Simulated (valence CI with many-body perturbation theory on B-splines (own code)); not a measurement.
## Which ion has this spectrum?

A relativistic CI+MBPT calculation for an atom or ion with 73 electrons gives these levels (eV):

```csv
J,Parity,E,g
5/2,even,0.000,1.26
5/2,even,23.568,1.34
7/2,even,26.937,1.18
3/2,even,27.384,1.14
11/2,even,27.798,1.10
9/2,even,29.049,1.14
5/2,even,30.022,1.13
1/2,even,31.099,1.74
7/2,even,31.226,1.06
3/2,even,36.295,0.81
5/2,even,50.192,1.34
7/2,even,52.814,1.22
11/2,even,53.382,1.10
9/2,even,53.736,1.15
```

The energies are calculated, and their last digits are not significant.

(1) Which is it?
A. Sg33+
B. Mt36+
C. Rf31+
D. Hs35+

Results:

(1) A. Sg33+, ground level (5d3/2^4 5d5/2) J=5/2.

Time and hardware: the run behind this took 12 min (wall time) on one thread of Intel Xeon at 2.3 GHz. The host was shared with other jobs.
